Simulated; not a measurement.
Reactions of CH2BF3O2Te, SMILES `OB(O)[Te]C(F)(F)F`.

Calculated with an electronic-structure code (gas phase, PBE0-D4/def2-TZVP geometries, no zero-point term in ΔE). CBS: MP2 limit from def2 TZ/QZ plus the TZ coupled-cluster correction, frozen cores. This one scheme is used for every species. Functionals use def2-TZVPP. def2 core potentials past Kr. For Te outer-core shells are correlated without core-valence functions, which leaves a few kJ/mol of doubt a bond. One conformer a species, not always the lowest.

```
                                                                    reaction  HF/CBS(def2) (kJ/mol)  PBE0-D4 (kJ/mol)  CCSD/CBS(def2) (kJ/mol)
                   `OB(O)[Te]C(F)(F)F` + `CCC` → `CCB(O)O` + `C[Te]C(F)(F)F`                     31                36                       30
                      `OB(O)[Te]C(F)(F)F` + NH₃ → `NB(O)O` + `FC(F)(F)[TeH]`                    -65               -37                      -41
         `OB(O)[Te]C(F)(F)F` + `C[SiH2]F` → `OB(O)[SiH2]F` + `C[Te]C(F)(F)F`                    112               112                      111
         `OB(O)[Te]C(F)(F)F` + `CCC(=O)O` → `CC[Te]B(O)O` + `O=C(O)C(F)(F)F`                     23                27                       23
                 `OB(O)[Te]C(F)(F)F` + `CSSC` → `CSSB(O)O` + `C[Te]C(F)(F)F`                    -29               -32                      -33
           `OB(O)[Te]C(F)(F)F` + `CNC(C)C` → `CC(C)[Te]B(O)O` + `CNC(F)(F)F`                    -80               -67                      -73
`OB(O)[Te]C(F)(F)F` + `O=C/C=C\O` → `O[B-]1(O)OC=CC=[O+]1` + `FC(F)(F)[TeH]`                    -58               -35                      -39
          `OB(O)[Te]C(F)(F)F` + `C[SiH3]` → `OB(O)[TeH]` + `C[SiH2]C(F)(F)F`                    -33               -21                      -24
              `OB(O)[Te]C(F)(F)F` + `C=CCO` → `C=CCOB(O)O` + `FC(F)(F)[TeH]`                   -101               -68                      -76
                 `OB(O)[Te]C(F)(F)F` + H₂Te → `OB(O)[TeH]` + `FC(F)(F)[TeH]`                     14                17                       16
```

Task: Give the CCSD(T)/CBS values in the same order. (Estimate.)

Result: The calculation gave: 31, -36, 112, 23, -34, -72, -36, -21, -71, 17 kJ/mol.

Largest T1 diagnostic: 0.018, for `O=C/C=C\O`.

Wall times of runs on species here (3 to 16 atoms): PBE0-D4/def2-TZVPP single point (25 runs), 0.25 to 9.5 s each on 2 to 4 threads, plus one NVIDIA H100 GPU for 5 of the runs; PBE0-D4/def2-TZVP relaxation (25 runs), 1.4 to 78 s each on 2 to 4 threads, plus one NVIDIA H100 GPU for 5 of the runs; CCSD(T)/def2-TZVPP single point (25 runs), 0.75 s to 9.6 min each on 2 to 4 threads, plus one NVIDIA H100 GPU for 7 of the runs; PBE0-D4/def2-TZVP vibrational analysis (21 runs), 1.5 s to 9.3 min each on 2 to 4 threads, plus one NVIDIA H100 GPU for one of the runs. They ran on various AMD EPYC, Arm Neoverse and Intel Xeon processors (where recorded). Some hosts and some GPUs were shared, and the program was a development build.
